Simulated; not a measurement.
Reactions of CH6O2Sn, SMILES `OC[O][SnH3]`.

Calculated with an electronic-structure code (gas phase, PBE0-D4/def2-TZVP geometries, no zero-point term in ΔE). CCSD(T)/CBS adds triple-zeta CCSD(T) − MP2 to the extrapolated MP2 energy (def2 sets, frozen cores). This one scheme is used for every species. DFT in def2-TZVPP. def2 core potentials past Kr. For Se, Sn outer-core shells are correlated without core-valence functions, which leaves a few kJ/mol of doubt a bond. Scalar relativity is left out up to krypton. One conformer a species, not always the lowest.

| reaction | ωB97X-V (kJ/mol) |
| --- | --- |
| `OC[O][SnH3]` + H₂Se → `[SeH][SnH3]` + `OCO` | -68 |
| `OC[O][SnH3]` + `OBCO` → `O[CH2][SnH3]` + `OBOCO` | -77 |
| `OC[O][SnH3]` + `CCCC=O` → `C[CH2][SnH3]` + `O=CCOCO` | 76 |
| `OC[O][SnH3]` + `OC[SeH]` → `[SeH][SnH3]` + `OCOCO` | -69 |
| `OC[O][SnH3]` + `CC1=CC1C` → `CC1=C[CH]1[SnH3]` + `COCO` | 81 |
| `OC[O][SnH3]` + `C[SiH](O)[SiH3]` → `C[SiH](O)[SnH3]` + `OCO[SiH3]` | -88 |
| `OC[O][SnH3]` + `CO[SiH](N)F` → `N[SiH](F)[O][SnH3]` + `COCO` | -46 |
| `OC[O][SnH3]` + `C=C=CF` → `C=C=[C](F)[SnH3]` + `OCO` | 20 |
| `OC[O][SnH3]` + silanol → `OCO[SiH3]` + `[OH][SnH3]` | 1 |
| `OC[O][SnH3]` + `C=C=C` → `C=C=CCO` + `[OH][SnH3]` | -24 |

(1) Give the CCSD(T)/CBS values in the same order. (An estimate is asked.)

Largest T1 diagnostic: 0.014, for `C=C=[C](F)[SnH3]`.

## Answers

(1) Computed: -71, -78, 80, -65, 82, -92, -48, 19, 4, -28 kJ/mol.

Wall times of runs on species here (3 to 13 atoms): PBE0-D4/def2-TZVPP single point (26 runs), 0.56 to 6 s each on 2 to 4 threads, plus one NVIDIA H100 GPU for one of the runs; PBE0-D4/def2-TZVP vibrational analysis (14 runs), 4.5 s to 2.4 min each on 2 to 4 threads. They ran on various AMD EPYC, Arm Neoverse and Intel Xeon processors (where recorded). Some hosts and some GPUs were shared, so the times are rough. The program was a development build.
